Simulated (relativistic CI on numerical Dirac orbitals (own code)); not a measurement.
## Electric-dipole lines of Fm54+

These numbers are calculated, not measured: Dirac-Coulomb-Breit CI, KLI orbitals optimised for each configuration, model QED, unscaled Slater integrals (own radial code, finite nucleus).

Configuration list (outside the closed core [Ar] 3d10): 4s2.4p6.4d10, 4s2.4p6.4d9.4f, 4s2.4p5.4d10.4f, 4s.4p6.4d10.4f, 4s2.4p6.4d9.5s, 4s2.4p6.4d9.5p, 4s2.4p6.4d9.5d, 4s2.4p5.4d10.5s, 4p6.4d10.4f2, 4p6.4d9.4f3, 4p5.4d10.4f3, 4p6.4d9.4f2.5s, 4p6.4d9.4f2.5p, 4p6.4d9.4f2.5d. Double excitations out of closed p, d and f shells are left out; levels of such configurations are missing from the list, as are those of other unlisted configurations, and high levels can miss mixing partners. These lack a partner that the ground configuration has and come out too high: 4s2.4p5.4d10.5s.

```
λ vac (nm)                      Lower                       Upper   A (s⁻¹)  log gf  S velocity/length
   0.92294      4s2.4p6.4d10 1S_0 [1]  4s2.4p5.4d10.5s 1P°_1 [51]  1.85e+13   -0.15               0.92
    1.0118      4s2.4p6.4d10 1S_0 [1]   4s2.4p6.4d9.5p 1P°_1 [44]  1.34e+13   -0.21               0.97
    1.0968      4s2.4p6.4d10 1S_0 [1]   4s2.4p6.4d9.5p 3D°_1 [37]  1.04e+13   -0.25               0.92
    1.6471  4s2.4p6.4d9.4f 3F°_2 [15]   4s2.4p5.4d10.4f 3F_2 [39]  8.03e+12    0.21               0.93
    1.6545  4s2.4p6.4d9.4f 3P°_2 [17]   4s2.4p5.4d10.4f 3D_3 [40]  7.21e+12    0.32               0.93
    1.6596  4s2.4p6.4d9.4f 3H°_5 [18]   4s2.4p5.4d10.4f 3G_4 [41]  1.26e+13    0.67               0.94
    1.6606   4s2.4p6.4d9.5s 3D_2 [33]  4s2.4p5.4d10.5s 3P°_1 [75]  1.80e+13    0.35               0.90
    1.6612  4s2.4p6.4d9.4f 3H°_4 [14]   4s2.4p5.4d10.4f 3G_3 [38]  1.32e+13    0.58               0.94
    1.6649  4s2.4p6.4d9.4f 3G°_3 [16]   4s2.4p5.4d10.4f 3F_2 [39]  6.38e+12    0.12               0.93
    1.6736  4s2.4p6.4d9.4f 3G°_4 [20]   4s2.4p5.4d10.4f 3G_4 [41]  5.80e+12    0.34               0.96
    1.6757  4s2.4p6.4d9.4f 3F°_3 [19]   4s2.4p5.4d10.4f 3D_3 [40]  7.42e+12    0.34               0.96
    1.6793  4s2.4p6.4d9.4f 3G°_4 [20]   4s2.4p5.4d10.4f 3D_3 [40]  5.49e+12    0.21               0.93
    1.6872  4s2.4p6.4d9.4f 3G°_3 [16]   4s2.4p5.4d10.4f 3G_3 [38]  5.43e+12    0.21               0.96
    1.9330  4s2.4p5.4d10.4f 1F_3 [27]   4s.4p6.4d10.4f 1F°_3 [59]  4.95e+12    0.29               0.96
    1.9359  4s2.4p5.4d10.4f 3G_5 [26]   4s.4p6.4d10.4f 3F°_4 [58]  8.24e+12    0.62               0.96
    1.9370  4s2.4p5.4d10.4f 3G_4 [23]   4s.4p6.4d10.4f 3F°_3 [53]  8.49e+12    0.52               0.96
    1.9543  4s2.4p5.4d10.4f 1D_2 [29]   4s.4p6.4d10.4f 1F°_3 [59]  4.45e+12    0.25               0.98
    1.9673  4s2.4p5.4d10.4f 3F_4 [28]   4s.4p6.4d10.4f 3F°_4 [58]  3.81e+12    0.30               0.96
    2.6759      4s2.4p6.4d10 1S_0 [1]   4s2.4p6.4d9.4f 1P°_1 [21]  1.10e+13    0.55               0.71
    3.1172   4s2.4p6.4d9.4f 1D°_2 [9]   4s2.4p5.4d10.4f 1D_2 [29]  1.20e+12   -0.06               0.85
    3.1830  4s2.4p6.4d9.4f 3F°_4 [10]   4s2.4p5.4d10.4f 3F_4 [28]  9.89e+11    0.13               0.90
    3.1986   4s2.4p6.4d9.4f 3H°_5 [4]   4s2.4p5.4d10.4f 3G_4 [23]  2.43e+12    0.53               0.88
    3.2011   4s2.4p6.4d9.4f 3H°_6 [8]   4s2.4p5.4d10.4f 3G_5 [26]  2.35e+12    0.60               0.88
    3.2021   4s2.4p6.4d9.5s 3D_3 [30]  4s2.4p5.4d10.5s 3P°_2 [50]  3.19e+12    0.39               0.80
    3.2039   4s2.4p6.4d9.4f 3D°_2 [5]   4s2.4p5.4d10.4f 3D_2 [24]  1.15e+12   -0.05               0.90
    3.2048   4s2.4p6.4d9.4f 3F°_3 [6]   4s2.4p5.4d10.4f 3F_3 [25]  8.74e+11   -0.03               0.91
    3.2053  4s2.4p6.4d9.4f 3G°_5 [11]   4s2.4p5.4d10.4f 3F_4 [28]  1.76e+12    0.39               0.88
    3.2123   4s2.4p6.4d9.4f 3G°_4 [7]   4s2.4p5.4d10.4f 3F_3 [25]  1.93e+12    0.32               0.88
    3.2134   4s2.4p6.4d9.4f 3P°_1 [3]   4s2.4p5.4d10.4f 3D_1 [22]  1.27e+12   -0.23               0.89
    3.2250  4s2.4p6.4d9.4f 3F°_4 [10]   4s2.4p5.4d10.4f 1F_3 [27]  1.14e+12    0.09               0.87
    3.2396   4s2.4p6.4d9.4f 3F°_3 [6]   4s2.4p5.4d10.4f 3D_2 [24]  1.34e+12    0.02               0.88
    3.2573  4s2.4p6.4d9.4f 3D°_3 [12]   4s2.4p5.4d10.4f 1F_3 [27]  1.16e+12    0.11               0.91
    3.2921  4s2.4p6.4d9.4f 3G°_5 [11]   4s2.4p5.4d10.4f 3G_5 [26]  4.91e+11   -0.06               0.93
    3.3084      4s2.4p6.4d10 1S_0 [1]   4s2.4p6.4d9.4f 3D°_1 [13]  9.17e+11   -0.35               0.67
    3.8920  4s2.4p6.4d9.5p 3F°_3 [35]    4s2.4p6.4d9.5d 3F_3 [57]  1.40e+12    0.35               0.99
    3.8968  4s2.4p6.4d9.5p 3P°_2 [34]    4s2.4p6.4d9.5d 3D_2 [56]  1.96e+12    0.35               0.99
    3.9232  4s2.4p6.4d9.5p 3F°_2 [36]    4s2.4p6.4d9.5d 3G_3 [66]  2.45e+12    0.60               1.02
    3.9321  4s2.4p6.4d9.5p 3F°_3 [35]    4s2.4p6.4d9.5d 3G_4 [55]  2.44e+12    0.71               1.02
    4.5079   4s2.4p6.4d9.5s 3D_3 [30]   4s2.4p6.4d9.5p 3D°_3 [45]  8.80e+11    0.27               1.01
    4.5820   4s2.4p6.4d9.5s 3D_2 [33]   4s2.4p6.4d9.5p 3F°_3 [48]  1.52e+12    0.53               1.01
    4.5835   4s2.4p6.4d9.5s 3D_3 [30]   4s2.4p6.4d9.5p 3F°_4 [42]  1.53e+12    0.64               1.01
    4.5966   4s2.4p6.4d9.5s 1D_2 [31]   4s2.4p6.4d9.5p 1D°_2 [43]  1.14e+12    0.26               1.00
    7.2908  4s2.4p6.4d9.5p 3D°_3 [45]    4s2.4p6.4d9.5d 3F_4 [64]  3.92e+11    0.45               1.00
    7.2951  4s2.4p6.4d9.5p 3F°_3 [48]    4s2.4p6.4d9.5d 3G_4 [71]  5.28e+11    0.58               1.00
    7.2976  4s2.4p6.4d9.5p 3F°_4 [42]    4s2.4p6.4d9.5d 3G_5 [61]  5.28e+11    0.67               1.00
```

Terms are leading LS components. Brackets give the number of a level in order of energy, since labels repeat. The list gives strong lines, with weight on those to low levels, among the lowest 200 of 2548 levels, so that lines to higher ones, which can be the strongest, are missing. Levels whose partners in the same complex of configurations lie outside the list can be far off, and so can their lines. Rates are taken at the computed energies, electric ones in the length gauge. A velocity-to-length ratio far from 1 marks an uncertain rate.

At this charge energies of transitions that change n are usually good to better than 1 %, and those within a shell (Δn = 0) to a few per cent.

(1) From the table, what is the radiative lifetime of 4s2.4p5.4d10.4f 3D_3?

## Answers

(1) The listed rates from this level add up to about 2.01e+13 s⁻¹, 99 % of its decay; with all channels τ = 4.92e-14 s.

LS names give the leading component of a level, which can be under half, so a name can repeat, a term be missing and a line seem to break the LS rules.

The run behind this took 2.3 s on one thread of Intel Xeon Platinum 8375C (Ice Lake). The host was shared with other jobs.
